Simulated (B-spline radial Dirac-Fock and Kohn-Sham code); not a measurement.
Dipole and non-dipole photoemission parameters of No³⁺ 5p3/2

System: the No³⁺ ion, configuration [Rn] 5f13; threshold 320.8 eV (orbital energy of the model). The computed values come from an atomic code on a B-spline grid: Dirac-Hartree-Slater photoionisation with a Latter tail; cross sections with all multipoles, angular parameters from the dipole term and its interference with E2.

For linearly polarised light dσ/dΩ = σ/(4π) [1 + β P₂(cos θ) + (δ + γ cos²θ) sin θ cos φ], with θ from the polarisation vector and φ the angle between the beam and the projection of the electron momentum on the plane normal to the polarisation.

| hν (eV) | σ (kb) | β | γ | δ |
| --- | --- | --- | --- | --- |
| 361 | 223 | -0.736 | 0.044 | 0.016 |
| 387 | 204 | -0.698 | -0.036 | 0.032 |
| 401 | 197 | -0.661 | -0.072 | 0.041 |
| 416 | 189 | -0.614 | -0.102 | 0.049 |
| 758 | 99.8 | 0.306 | 0.110 | 0.070 |
| 1000 | 71.6 | 0.645 | 0.278 | 0.047 |
| 1160 | 58.9 | 0.795 | 0.339 | 0.035 |
| 1180 | 57.5 | 0.811 | 0.344 | 0.033 |
| 1253.6 | 52.9 | 0.867 | 0.361 | 0.028 |
| 1486.9 | ? | ? | ? | ? |
| 2460 | 19.0 | 1.326 | 0.277 | -0.007 |
| 3270 | 11.7 | 1.458 | 0.150 | -0.009 |
| 3330 | 11.3 | 1.466 | 0.142 | -0.009 |
| 3840 | 8.79 | 1.521 | 0.077 | -0.007 |
| 4000 | 8.17 | 1.535 | 0.060 | -0.007 |
| 5770 | 4.13 | 1.646 | -0.046 | 0.004 |
| 7660 | 2.35 | 1.709 | -0.027 | 0.016 |
| 8020 | 2.14 | 1.717 | -0.012 | 0.018 |
| 9251.7 | 1.59 | 1.740 | 0.054 | 0.024 |
| 12000 | 0.905 | 1.771 | 0.262 | 0.035 |

Task: Give the values at Al Kα (taken as 1486.9 eV).

Result: σ = 41.2 kb, β = 1.007, γ = 0.384, δ = 0.016.
